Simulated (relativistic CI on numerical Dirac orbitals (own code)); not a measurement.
Charge states of lawrencium

Method of calculation: Dirac-Coulomb-Breit CI, orbitals from a KLI potential per configuration, QED by a radiative potential, valence Slater integrals scaled by 0.9 (own radial code, finite nucleus).

Each species is treated in one configuration, given outside its closed core. Radial values are for the open shell of highest l, unscaled and averaged over j; ζ includes the Breit term. Labels give the leading LS character, summed over repeated terms.

```csv
Ion,Configuration,Its lowest level,LS weight (%),F² (cm⁻¹),F⁴ (cm⁻¹),g_J,g√(J(J+1)),Next level,E (cm⁻¹)
Lr,5f¹⁴7s²7p,²P°1/2,100,,,0.666,0.58,²P°3/2,7677
Lr+,5f¹⁴7s²,¹S0,100,,,,0.00,,
Lr2+,5f¹⁴7s,²S1/2,100,,,2.002,1.73,,
Lr3+,5f¹⁴,¹S0,100,,,,0.00,,
Lr4+,5f¹³,²F°7/2,100,,,1.142,4.53,²F°5/2,20751
Lr5+,5f¹²,³H6,97,107800,71060,1.160,7.52,³F4,4328.1
Lr6+,5f¹¹,?,?,?,?,?,?,?,?
Lr7+,5f¹⁰,⁵I8,70,113800,75540,1.206,10.24,J = 5 (mixed),15456
Lr15+,4f¹⁴5d¹⁰5f⁸6s²,⁷F6,56,126700,85260,1.398,9.06,J = 4 (mixed),6774
Lr16+,4f¹⁴5d¹⁰5f⁷6s²,⁸S°7/2,56,128900,86890,1.821,7.23,J = 7/2 (mixed),24084
Lr17+,4f¹⁴5d¹⁰5f⁶6s²,J = 0 (mixed),44,131000,88460,,0.00,J = 1 (mixed),15013
Lr18+,4f¹⁴5d¹⁰5f⁵6s²,J = 5/2 (mixed),38,133100,89980,0.590,1.75,⁶H°7/2,17133
Lr19+,4f¹⁴5d¹⁰5f⁴6s²,⁵I4,61,135000,91450,0.702,3.14,J = 2 (mixed),18624
Lr20+,4f¹⁴5d¹⁰5f³6s²,⁴I°9/2,70,137000,92880,0.789,3.93,J = 3/2 (mixed),21503
Lr21+,4f¹⁴5d¹⁰5f²6s²,³H4,83,138800,94270,0.836,3.74,³F2,12414
Lr22+,4f¹⁴5d¹⁰5f6s²,²F°5/2,100,,,0.855,2.53,²F°7/2,34246
Lr23+,4f¹⁴5d¹⁰5f6s,³F°2,100,,,0.664,1.63,³F°3,4542.7
Lr24+,4f¹⁴5d¹⁰5f,²F°5/2,100,,,0.855,2.53,²F°7/2,35672
```

(1) Fill in the row of Lr6+.

With one configuration, terms of near-neutral atoms and ions can be 10 to 25 % off, and close levels can change places.

Results:

(1) Its lowest level ⁴I°15/2; LS weight (%) 88; F² (cm⁻¹) 110900; F⁴ (cm⁻¹) 73370; g_J 1.183; g√(J(J+1)) 9.44; Next level J = 9/2 (mixed); E (cm⁻¹) 11738.

Run times: 18 timed runs behind this took 0.18 to 0.32 s of wall time each (median 0.26 s), on one thread (processor not recorded).
